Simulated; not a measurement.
`CB(F)BC=N` + H₂S → `N=CS` + `BB(C)F`  (substitution at a C–B bond)

Gas-phase electronic energies from the program, PBE0-D4/def2-TZVP geometries. CCSD(T)/CBS is the MP2 limit (def2-TZVPP, def2-QZVPP) plus CCSD(T) − MP2 in def2-TZVPP, frozen cores. This one scheme is used for every species. DFT in def2-TZVPP. B3LYP here is the variant with VWN-RPA as its local correlation; programs differ in this. One conformer a species, not always the lowest.

`CB(F)BC=N`:

```xyz
12

C     2.002    0.280   -0.167
B     0.525    0.719    0.093
F     0.166    1.940   -0.330
B    -0.650   -0.260    0.809
C    -1.712   -1.014   -0.042
N    -2.534   -0.366   -0.775
H     2.094    0.027   -1.232
H     2.323   -0.592    0.404
H     2.696    1.106    0.016
H    -0.730   -0.378    2.002
H    -1.886   -2.093    0.039
H    -2.294    0.630   -0.816
```

H₂S:

Cartesian coordinates in Å:
```
S 0.251 0.488 -0.287
H -0.841 0.317 0.472
H 0.590 -0.805 -0.185
```

`N=CS`:

Cartesian coordinates in Å:
```
N 0.975 0.347 0.305
C -0.073 0.130 -0.363
S -1.416 -0.814 0.235
H 1.631 0.917 -0.226
H -0.269 0.495 -1.377
H -0.848 -1.076 1.425
```

`BB(C)F`:

Cartesian coordinates in Å:
```
B -1.471 -0.615 -0.295
B -0.108 -0.128 0.557
C 1.141 0.542 -0.109
F -0.050 -0.320 1.883
H -2.397 0.123 -0.484
H -1.550 -1.697 -0.805
H 1.019 0.798 -1.163
H 1.990 -0.149 -0.027
H 1.425 1.445 0.443
```

| level | ΔE (kJ/mol) | difference from CCSD(T)/CBS |
| --- | --- | --- |
| PBE-D4 | 19.6 | -4.0 |
| B3LYP-D4 | 19.4 | -4.2 |
| ωB97X-V | 18.4 | -5.2 |
| B2PLYP | 18.4 | -5.2 |
| HF/def2-TZVPP | 18.0 | -5.6 |
| MP2/def2-TZVPP | 18.3 | -5.3 |
| SCS-MP2/def2-TZVPP | 18.6 | -5.0 |
| CCSD/def2-TZVPP | 24.8 | 1.2 |
| CCSD(T)/def2-TZVPP | 24.4 | 0.8 |
| HF/def2-QZVPP | 18.2 | -5.4 |
| CCSD(T)/CBS | 23.6 | 0 |

Largest T1 diagnostic among the species: 0.015.

CCSD(T)/CBS has its own doubt, a few kJ/mol and more with outer-core shells, so smaller differences from it don't rank the levels.

Wall-clock times of runs on species here (3 to 12 atoms): PBE-D4/def2-TZVPP single point (4 runs), 0.2 to 2.7 s each on 2 to 4 threads; wB97X-V/def2-TZVPP single point (4 runs), 0.45 to 8 s each on 2 to 4 threads; PBE0-D4/def2-TZVP relaxation (4 runs), 0.6 to 45 s each on 2 to 4 threads; PBE0-D4/def2-TZVP vibrational analysis (2 runs), 2.9 to 75 s each on 2 threads. They ran on various AMD EPYC and Arm Neoverse processors (where recorded). Some hosts were shared, so the times are rough. The program was a development build.
